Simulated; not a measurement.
The neptunium ion Np+, configuration [Xe] 4f14 5d10 5f6 6s1 6p6 7s1 (not the ground configuration).

Calculated with a radial shooting solver on a logarithmic mesh with Libxc functionals: non-relativistic Kohn-Sham, PBE, spin-polarised, spherical densities, point nucleus; open shells are filled with parallel spins first (spin-orbit coupling, left out, can overturn this in heavy ions); relativity is left out, which matters for an element this heavy.

Energy parts (hartree):
part                       energy
total                 -26334.8331
kinetic                26329.6026
electron-nucleus      -62473.1370
Hartree                10252.1308
exchange-correlation    -443.4294

Orbitals (lengths in bohr, moments of r in powers of bohr; r(max) is where P^2 peaks; r(90%) holds 90 % of the orbital's charge):
| orbital | occ. | eigenvalue (hartree) | <r^2> | r(90%) | r(max) |
|---|---|---|---|---|---|
| 1s up | 1 | -3775.490 | 0.0003531 | 0.0289 | 0.01080 |
| 1s down | 1 | -3775.488 | 0.0003531 | 0.0289 | 0.01080 |
| 2s up | 1 | -656.0881 | 0.005418 | 0.104 | 0.05840 |
| 2s down | 1 | -656.0855 | 0.005418 | 0.104 | 0.05840 |
| 2p up | 3 | -634.9888 | 0.003977 | 0.0924 | 0.04519 |
| 2p down | 3 | -634.9869 | 0.003977 | 0.0924 | 0.04519 |
| 3s up | 1 | -165.7924 | 0.03260 | 0.246 | 0.1577 |
| 3s down | 1 | -165.7634 | 0.03260 | 0.246 | 0.1577 |
| 3p up | 3 | -155.4498 | 0.02972 | 0.238 | 0.1477 |
| 3p down | 3 | -155.4231 | 0.02972 | 0.238 | 0.1477 |
| 3d up | 5 | -136.1288 | 0.02247 | 0.214 | 0.1151 |
| 3d down | 5 | -136.1093 | 0.02246 | 0.214 | 0.1151 |
| 4s up | 1 | -41.95327 | 0.1461 | 0.513 | 0.3436 |
| 4s down | 1 | -41.94115 | 0.1461 | 0.513 | 0.3436 |
| 4p up | 3 | -37.16439 | 0.1465 | 0.517 | 0.3402 |
| 4p down | 3 | -37.15144 | 0.1465 | 0.517 | 0.3402 |
| 4d up | 5 | -28.23341 | 0.1451 | 0.524 | 0.3275 |
| 4d down | 5 | -28.21799 | 0.1451 | 0.524 | 0.3275 |
| 4f up | 7 | -15.85130 | 0.1362 | 0.527 | 0.2775 |
| 4f down | 7 | -15.82767 | 0.1360 | 0.526 | 0.2776 |
| 5s up | 1 | -9.15316 | 0.6200 | 1.05 | 0.7065 |
| 5s down | 1 | -9.04763 | 0.6162 | 1.05 | 0.7053 |
| 5p up | 3 | -7.29847 | 0.6775 | 1.10 | 0.7282 |
| 5p down | 3 | -7.18569 | 0.6726 | 1.10 | 0.7266 |
| 5d up | 5 | -4.06242 | 0.8522 | 1.26 | 0.7830 |
| 5d down | 5 | -3.93335 | 0.8441 | 1.25 | 0.7801 |
| 6s up | 1 | -1.49207 | 3.163 | 2.39 | 1.530 |
| 6s down | 0 | -1.36167 | 3.288 | 2.45 | 1.545 |
| 6p up | 3 | -0.98843 | 4.063 | 2.74 | 1.682 |
| 6p down | 3 | -0.87837 | 4.304 | 2.83 | 1.713 |
| 5f up | 6 | -0.48124 | 2.146 | 2.13 | 0.9840 |
| 5f down | 0 | -0.33920 | 2.378 | 2.26 | 0.9764 |
| 7s up | 1 | -0.28819 | 21.05 | 6.22 | 3.884 |

The highest occupied level is 7s up at -7.842 eV. The configuration is held as typed, so some empty levels lie below it. Spin moment in Bohr magnetons: 8. Summed over all electrons, <r^2> = 80.99 bohr^2, which gives a Langevin (diamagnetic) susceptibility term of -64.1 x 10^-6 cm^3/mol. Virial ratio -V/T = 2.00020.

Time and hardware: the run behind this took 0.28 s (wall time) on one thread (processor not recorded).
